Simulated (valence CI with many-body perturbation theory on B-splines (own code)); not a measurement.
**Db22+: calculated level list**

Method: configuration interaction combined with many-body perturbation theory (CI+MBPT): five valence electrons over a frozen Dirac-Fock core [Xe] 4f14 5d10, radial functions for each j: 7 s, 7 p, 7 d, 7 f, 4 g, 2 h, with the one-electron correlation potential Σ1, the two-electron term Σ2, the three-electron term Σ3, Breit, model QED; selected CI, second order for the rest, scaled by the run's own slope (own B-spline code, finite nucleus).

No measured spectrum was set against this ion. As an estimate, terms of the open shell hold to a few per cent of their energy, and close levels can change places; configurations with another count of f electrons can be misplaced by thousands of cm⁻¹. Among the levels kept, up to 1200 cm⁻¹ of a level comes from second order outside the variational space, and about a tenth of that is noise between levels of different J, which matters for small intervals. The start configuration was taken from a lighter ion of the sequence.

Levels 181 to 209 of 209, with energies above the lowest level, (5f5/2^3 6s^2) J=9/2. "Leading %" is the weight of the configuration and term that name the level; weights of strongly mixed levels are sums over their largest components and can fall short. In the jj column 3d3/2^4 stands for four electrons in 3d with j = 3/2. Lifetimes count E1, E2, E3, M1 and M2 decay at the calculated energies, and are blank where another channel may lead or the interval is too uncertain; long ones can be off by a factor of two.

| No. | Configuration | Term | J | E (cm⁻¹) | Leading % | Second component | Lifetime | Leading jj |
| --- | --- | --- | --- | --- | --- | --- | --- | --- |
| 181 | 5f⁴6s | ²L | 17/2 | 253760 | 54 | 17 % 5f⁴6s ⁴L | 881 ns | 5f5/2 5f7/2^3 6s (87 %) |
| 182 | 5f⁴6s | ²K | 15/2 | 255120 | 48 | 37 % 5f⁴6s ⁴I | 596 ns | 5f5/2 5f7/2^3 6s (90 %) |
| 183 | 5f⁴6s | ²F | 5/2 | 255170 | 29 | 14 % 5f⁴6s ²D | 176 ns | 5f5/2 5f7/2^3 6s (59 %) |
| 184 | 5f⁴6s | ²H | 9/2 | 255740 | 25 | 24 % 5f⁴6s ⁴F | 269 ns | 5f5/2 5f7/2^3 6s (79 %) |
| 185 | 5f⁴6s | ⁴H | 11/2 | 255790 | 29 | 24 % 5f⁴6s ²H | 241 ns | 5f5/2 5f7/2^3 6s (74 %) |
| 186 | 5f⁵ | ⁴G° | 5/2 | 256280 | 36 | 30 % 5f⁵ ⁶H° | 461 ns | 5f5/2^5 (86 %) |
| 187 | 5f²6s²6p | ²I° | 13/2 | 257320 | 36 | 35 % 5f²6s²6p ²K° | 13.5 μs | 5f5/2 5f7/2 6s^2 6p1/2 (85 %) |
| 188 | 5f²6s²6p | ²D° | 3/2 | 257630 | 27 | 25 % 5f²6s²6p ⁴D° | 13.0 μs | 5f5/2 5f7/2 6s^2 6p1/2 (92 %) |
| 189 | 5f⁴6s | ²D | 3/2 | 258050 | 39 | 20 % 5f⁴6s ²P | 130 ns | 5f5/2^2 5f7/2^2 6s (45 %) |
| 190 | 5f⁴6s | ²N | 21/2 | 258740 | 69 | 31 % 5f⁴6s ⁴M | 843 μs | 5f5/2 5f7/2^3 6s (83 %) |
| 191 | 5f⁴6s | ⁴H | 13/2 | 259910 | 47 | 28 % 5f⁴6s ²K | 343 ns | 5f5/2^2 5f7/2^2 6s (53 %) |
| 192 | 5f⁴6s | ⁴D | 1/2 | 259990 | 60 | 28 % 5f⁴6s ²P | 47.7 ns | 5f5/2^2 5f7/2^2 6s (89 %) |
| 193 | 5f⁴6s | ²G | 9/2 | 260760 | 38 | 38 % 5f⁴6s ⁴F | 203 ns | 5f5/2 5f7/2^3 6s (69 %) |
| 194 | 5f²6s²6p | ⁴G° | 11/2 | 262110 | 38 | 36 % 5f²6s²6p ²H° | 19.0 μs | 5f5/2 5f7/2 6s^2 6p1/2 (71 %) |
| 195 | 5f⁴6s | ²I | 13/2 | 262550 | 49 | 33 % 5f⁴6s ²K | 759 ns | 5f5/2 5f7/2^3 6s (87 %) |
| 196 | 5f²6s²6p | ⁴P° | 1/2 | 263650 | 46 | 29 % 5f²6s²6p ⁴D° | 8.95 μs | 5f5/2 5f7/2 6s^2 6p1/2 (99 %) |
| 197 | 5f⁴6s | ²G | 7/2 | 263950 | 40 | 24 % 5f⁴6s ⁴H | 220 ns | 5f5/2 5f7/2^3 6s (51 %) |
| 198 | 5f⁴6s | ⁴G | 11/2 | 264070 | 37 | 29 % 5f⁴6s ²I | 135 ns | 5f5/2 5f7/2^3 6s (48 %) |
| 199 | 5f⁴6s | ⁴G | 5/2 | 264250 | 35 | 26 % 5f⁴6s ²D | 309 ns | 5f5/2 5f7/2^3 6s (61 %) |
| 200 | 5f⁴6s | ²G | 7/2 | 264690 | 35 | 20 % 5f⁴6s ⁴G | 62.5 ns | 5f5/2 5f7/2^3 6s (63 %) |
| 201 | 5f⁴6s | ⁴G | 11/2 | 264910 | 32 | 25 % 5f⁴6s ⁴H | 230 ns | 5f5/2 5f7/2^3 6s (70 %) |
| 202 | 5f⁴6s | ²G | 9/2 | 265600 | 30 | 20 % 5f⁴6s ⁴H | 229 ns | 5f5/2 5f7/2^3 6s (61 %) |
| 203 | 5f⁴6s | ²I | 13/2 | 265960 | 49 | 20 % 5f⁴6s ⁴H | 267 ns | 5f5/2 5f7/2^3 6s (85 %) |
| 204 | 5f²6s²6p | ²F° | 5/2 | 266190 | 28 | 18 % 5f²6s²6p ⁴D° | 9.89 μs | 5f5/2 5f7/2 6s^2 6p1/2 (94 %) |
| 205 | 5f⁴6s | ²M | 19/2 | 266440 | 50 | 43 % 5f⁴6s ²N | 2.85 μs | 5f5/2 5f7/2^3 6s (95 %) |
| 206 | 5f⁴6s | ²D | 3/2 | 267000 | 42 | 17 % 5f⁴6s ⁴D | 105 ns | 5f5/2 5f7/2^3 6s (62 %) |
| 207 | 5f⁴6s | ²G | 7/2 | 267190 | 31 | 18 % 5f⁴6s ⁴F | 215 ns | 5f5/2 5f7/2^3 6s (71 %) |
| 208 | 5f⁴6s | ²F | 5/2 | 267420 | 24 | 20 % 5f⁴6s ²D | 194 ns | 5f5/2 5f7/2^3 6s (67 %) |
| 209 | 5f³6s6p | ⁶K | 9/2 | 270010 | 38 | 23 % 5f³6s6p ⁴I | 1.82 ns | 5f5/2^3 6s 6p1/2 (70 %) |

Where two levels of one J and parity lie close, their mixing, g and order are uncertain.

Timing: the run behind this needed 32 min of wall time on one thread of Intel Xeon at 2.3 GHz. The host was shared with other jobs, which can slow a run.
